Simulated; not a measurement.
Isomers of C$_{2}$H$_{8}$BFSi, relaxed with PBE0-D4/def2-TZVP; electronic energies, one conformer each and not always the lowest. Functionals use def2-TZVPP; CBS adds triple-zeta CCSD(T) − MP2 to the MP2 limit of def2-TZVPP and def2-QZVPP.

Task: Order them by energy at frozen-core CCSD(T)/CBS, lowest first. (Estimate.)
A. `CB([SiH3])CF`
B. `B[SiH](F)CC`
C. `BC[SiH](C)F`
D. `CB[SiH](C)F`
E. `B[SiH](C)CF`
F. `CB(C)[SiH2]F`

Result: C (0.0 kJ/mol), F (42.6 kJ/mol), D (48.1 kJ/mol), B (109.1 kJ/mol), A (266.8 kJ/mol), E (307.1 kJ/mol).

Task: How do PBE-D4, HF/CBS(def2), MP2/CBS(def2), r2SCAN-D4 place them (kJ/mol, against `BC[SiH](C)F`)? (Best estimate.)

Result: the program gave:
```json
{"isomer": "`CB(C)[SiH2]F`", "PBE-D4": "28.5", "HF/CBS(def2)": "44.7", "MP2/CBS(def2)": "49.7", "r2SCAN-D4": "38.2"}
{"isomer": "`B[SiH](F)CC`", "PBE-D4": "105.9", "HF/CBS(def2)": "102.8", "MP2/CBS(def2)": "117.9", "r2SCAN-D4": "114.5"}
{"isomer": "`CB[SiH](C)F`", "PBE-D4": "38.3", "HF/CBS(def2)": "47.5", "MP2/CBS(def2)": "55.2", "r2SCAN-D4": "46.0"}
{"isomer": "`B[SiH](C)CF`", "PBE-D4": "284.8", "HF/CBS(def2)": "305.0", "MP2/CBS(def2)": "325.3", "r2SCAN-D4": "304.6"}
{"isomer": "`CB([SiH3])CF`", "PBE-D4": "233.9", "HF/CBS(def2)": "268.8", "MP2/CBS(def2)": "286.2", "r2SCAN-D4": "255.6"}
```

Wall-clock times of runs on species here (13 atoms): PBE-D4/def2-TZVPP single point (6 runs), 2.3 to 3.1 s each; CCSD(T)/def2-TZVPP single point (6 runs), 2 to 4.1 min each. They ran on 4 threads of various Arm Neoverse and Intel Xeon processors. The hosts were shared with other jobs. The program was a development build.
